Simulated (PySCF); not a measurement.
# Cu(hfac)(CNMe): computed shieldings and shifts

Cu(hfac)(CNMe), C7H4CuF6NO2, point group C1.

Geometry:
```json
{"atom": "Cu1", "x (Å)": "-0.567", "y (Å)": "-0.856", "z (Å)": "0.175"}
{"atom": "O2", "x (Å)": "1.338", "y (Å)": "-0.487", "z (Å)": "-0.260"}
{"atom": "C3", "x (Å)": "1.817", "y (Å)": "0.657", "z (Å)": "-0.399"}
{"atom": "C4", "x (Å)": "3.327", "y (Å)": "0.711", "z (Å)": "-0.701"}
{"atom": "F5", "x (Å)": "3.827", "y (Å)": "-0.498", "z (Å)": "-0.890"}
{"atom": "F6", "x (Å)": "3.981", "y (Å)": "1.282", "z (Å)": "0.315"}
{"atom": "F7", "x (Å)": "3.568", "y (Å)": "1.440", "z (Å)": "-1.794"}
{"atom": "C8", "x (Å)": "1.164", "y (Å)": "1.893", "z (Å)": "-0.300"}
{"atom": "C9", "x (Å)": "-0.199", "y (Å)": "1.998", "z (Å)": "0.014"}
{"atom": "C10", "x (Å)": "-0.759", "y (Å)": "3.428", "z (Å)": "0.120"}
{"atom": "F11", "x (Å)": "-2.072", "y (Å)": "3.425", "z (Å)": "0.279"}
{"atom": "F12", "x (Å)": "-0.472", "y (Å)": "4.136", "z (Å)": "-0.976"}
{"atom": "F13", "x (Å)": "-0.213", "y (Å)": "4.063", "z (Å)": "1.162"}
{"atom": "O14", "x (Å)": "-1.016", "y (Å)": "1.081", "z (Å)": "0.235"}
{"atom": "H15", "x (Å)": "1.736", "y (Å)": "2.805", "z (Å)": "-0.468"}
{"atom": "C16", "x (Å)": "-1.525", "y (Å)": "-2.392", "z (Å)": "0.391"}
{"atom": "N17", "x (Å)": "-2.129", "y (Å)": "-3.384", "z (Å)": "0.506"}
{"atom": "C18", "x (Å)": "-2.853", "y (Å)": "-4.581", "z (Å)": "0.640"}
{"atom": "H19", "x (Å)": "-3.748", "y (Å)": "-4.415", "z (Å)": "1.257"}
{"atom": "H20", "x (Å)": "-2.226", "y (Å)": "-5.349", "z (Å)": "1.115"}
{"atom": "H21", "x (Å)": "-3.164", "y (Å)": "-4.940", "z (Å)": "-0.352"}
```

GIAO calculations in PySCF 2.14.0 with density-fitted response routines on the PBE0-D3(BJ)/def2-SVP structure: isolated species, non-relativistic, equivalent atoms averaged; basis pcSseg-1 (pcSseg-2 on Cu).

Problem. Give the isotropic shieldings (ppm) with B3LYP, PBE, PBE0.

Solution. 
| atoms | environment | B3LYP | PBE | PBE0 |
| --- | --- | --- | --- | --- |
| Cu1 | Cu bonded to C, 2 O | 640 | 339 | 694 |
| F5/F6/F7/F11/F12/F13 | fluorine bonded to C | 262.2 | 249.3 | 266.1 |
| O2/O14 | oxygen bonded to C, Cu | -35.5 | -34.4 | -29.7 |
| N17 | nitrogen bonded to 2 C | 90.4 | 96.2 | 94.0 |
| C3/C9 | carbon bonded to 2 C, O | -5.4 | 1.8 | 0.5 |
| C16 | carbon bonded to Cu, N | 31.0 | 38.1 | 35.4 |
| C4/C10 | carbon bonded to C, 3 F | 53.4 | 51.1 | 60.7 |
| C8 | carbon bonded to 2 C, H | 83.8 | 84.1 | 89.4 |
| C18 | carbon bonded to N, 3 H | 152.9 | 153.7 | 158.0 |
| H15 | hydrogen on a carbon bonded to 2 C | 25.64 | 25.36 | 25.42 |
| H19/H20/H21 | hydrogen on a carbon bonded to N | 27.99 | 27.80 | 27.88 |
| HOMO–LUMO gap (eV) | – | 4.65 | 2.72 | 5.10 |

Problem. And the chemical shifts, against references computed in the same way?

Solution. 
```csv
atoms,"nucleus, reference",B3LYP,PBE,PBE0
F5/F6/F7/F11/F12/F13,"¹⁹F, CFCl3",-90.2,-104.6,-88.9
O2/O14,"¹⁷O, H2O",369.5,369.0,364.3
N17,"¹⁵N, NH3",173.1,168.9,171.6
C3/C9,"¹³C, TMS",184.6,178.3,183.9
C16,"¹³C, TMS",148.3,142.0,149.0
C4/C10,"¹³C, TMS",125.9,129.0,123.7
C8,"¹³C, TMS",95.5,95.9,95.0
C18,"¹³C, TMS",26.3,26.3,26.4
H15,"¹H, TMS",5.74,5.84,5.85
H19/H20/H21,"¹H, TMS",3.40,3.40,3.39
```

Problem. Which part of the shielding of Cu1 depends on the functional?

Solution. Diamagnetic: B3LYP 2411, PBE 2410, PBE0 2411 ppm; paramagnetic: B3LYP -1772, PBE -2071, PBE0 -1717 ppm. The diamagnetic part, set mainly by inner electrons, hardly moves; the paramagnetic part goes with low-lying magnetically allowed excitations and carries the spread.

The averaged F atoms aren't alike in the static structure (σ from 253 to 276 ppm); the average presumes fast exchange among these sites. Unscaled 19F shifts against computed CFCl3 carry errors that often reach 10 to 50 ppm. Unscaled 17O shifts of doubly bonded oxygen tend to come out too high, by tens of ppm or more. Experimental scales use liquid or dissolved standards, which lie at an offset from isolated NH3 (liquid NH3: subtract about 20 ppm) and H2O (liquid H2O: subtract about 36 ppm). Unscaled 15N shifts of sp2 nitrogen come out 20 to 40 ppm too high even then.

Wall time of the runs with 21 atoms in the input: B3LYP/pcSseg-1 Cu:pcSseg-2 NMR shielding, 86 s; PBE/pcSseg-1 Cu:pcSseg-2 NMR shielding, 1.7 min; PBE0/pcSseg-1 Cu:pcSseg-2 NMR shielding, 1.8 min. They ran on 2 threads of Intel Xeon 6975P-C. Each time covers all that its run computed. The hosts were shared, so the times are rough.
